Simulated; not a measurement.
Isolated molecules relaxed with PBE0-D4/def2-TZVP; ΔE leaves out vibrations. CCSD(T)/CBS adds triple-zeta CCSD(T) − MP2 to the extrapolated MP2 energy (def2 sets, frozen cores). DFT in def2-TZVPP. B3LYP here is the variant with VWN-RPA as its local correlation; programs differ in this. One conformer a species, not always the lowest.

`BC(=C)O[SiH2]F` + `C1N[SiH2]1` → `BC(=C)N1C[SiH2]1` + `O[SiH2]F`  (substitution at a C–O bond)

Task: Is it downhill or uphill in electronic energy at CCSD(T)/CBS, and by how much? (Estimate.)

Result: Computed: Downhill: ΔE = -41.6 kJ/mol.

Task: What do these levels give: r2SCAN-D4, B3LYP-D4, CCSD/def2-TZVPP, HF/def2-QZVPP, HF/CBS(def2), CCSD/CBS(def2)? (Best estimate.)

Result: Computed: r2SCAN-D4 -39.7, B3LYP-D4 -41.7, CCSD/def2-TZVPP -39.1, HF/def2-QZVPP -32.9, HF/CBS(def2) -32.8, CCSD/CBS(def2) -40.2 kJ/mol.

Largest T1 diagnostic among the species: 0.013.

In def2-TZVPP, CCSD(T) changes the Hartree–Fock value by −7.2 kJ/mol (the triples alone add −1.4 kJ/mol) and MP2 changes it by −16.9 kJ/mol. The D4 term adds −3.7 kJ/mol with B3LYP and −2.2 kJ/mol with PBE0; it sums over pairs of atoms, weighted by their polarisabilities, and B3LYP, whose exchange is more repulsive, gets the larger term.

Wall times of runs on species here (6 to 14 atoms): PBE0-D4/def2-TZVPP single point (4 runs), 1.4 to 4.3 s each; CCSD(T)/def2-TZVPP single point (4 runs), 16 s to 18 min each. They ran on 2 to 4 threads of Arm Neoverse V1 or Arm Neoverse V2 (where recorded). Some hosts were shared with other jobs. The program was a development build.
